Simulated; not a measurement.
Reactions of `C[CH2][Mg][Br]`.

Calculated with an electronic-structure code (gas phase, PBE0-D4/def2-TZVP geometries, no zero-point term in ΔE). CCSD(T)/CBS is the MP2 limit (def2-TZVPP, def2-QZVPP) plus CCSD(T) − MP2 in def2-TZVPP, frozen cores. This one scheme is used for every species. Functionals use def2-TZVPP. For Br, Mg outer-core shells are correlated without core-valence functions, which leaves a few kJ/mol of doubt a bond. Scalar relativity is left out up to krypton. Each species was taken in one conformer, which may not be the lowest.

```json
{"reaction": "`C[CH2][Mg][Br]` + `C[SiH2]F` → `CC[SiH](C)F` + `[MgH][Br]`", "PBE-D4 (kJ/mol)": "-31", "CCSD(T)/CBS(def2) (kJ/mol)": "-25"}
{"reaction": "`C[CH2][Mg][Br]` + `OBF` → `CCOBF` + `[MgH][Br]`", "PBE-D4 (kJ/mol)": "49", "CCSD(T)/CBS(def2) (kJ/mol)": "55"}
{"reaction": "`C[CH2][Mg][Br]` + `B1O[SiH2]1` → `CB1O[SiH2]1` + `[CH3][Mg][Br]`", "PBE-D4 (kJ/mol)": "-85", "CCSD(T)/CBS(def2) (kJ/mol)": "-81"}
{"reaction": "`C[CH2][Mg][Br]` + `NB(O)O[SiH3]` → `C[CH2][Mg][OH]` + `NB(Br)O[SiH3]`", "PBE-D4 (kJ/mol)": "116", "CCSD(T)/CBS(def2) (kJ/mol)": "118"}
{"reaction": "`C[CH2][Mg][Br]` + `CN[SiH](O)O` → `CN(C)[SiH](O)O` + `[CH3][Mg][Br]`", "PBE-D4 (kJ/mol)": "2", "CCSD(T)/CBS(def2) (kJ/mol)": "5"}
{"reaction": "`C[CH2][Mg][Br]` + H–F → `[F][Mg][Br]` + `CC`", "PBE-D4 (kJ/mol)": "-196", "CCSD(T)/CBS(def2) (kJ/mol)": "-200"}
{"reaction": "`C[CH2][Mg][Br]` + `CC` → `C[CH2][Mg][CH2]C` + HBr", "PBE-D4 (kJ/mol)": "244", "CCSD(T)/CBS(def2) (kJ/mol)": "253"}
{"reaction": "`C[CH2][Mg][Br]` + NH₃ → `[MgH][Br]` + `CCN`", "PBE-D4 (kJ/mol)": "43", "CCSD(T)/CBS(def2) (kJ/mol)": "50"}
```

Largest T1 diagnostic: 0.017, for `B1O[SiH2]1`.

Wall times of runs on species here (2 to 15 atoms): PBE-D4/def2-TZVPP single point (21 runs), 0.2 to 4.7 s each on 2 to 4 threads, plus one NVIDIA H100 GPU for 2 of the runs; PBE0-D4/def2-TZVP vibrational analysis (19 runs), 1.2 s to 3.4 min each on 2 to 4 threads, plus one NVIDIA H100 GPU for one of the runs. They ran on various AMD EPYC, Arm Neoverse and Intel Xeon processors (where recorded). Some hosts and some GPUs were shared, so the times are rough. The program was a development build.
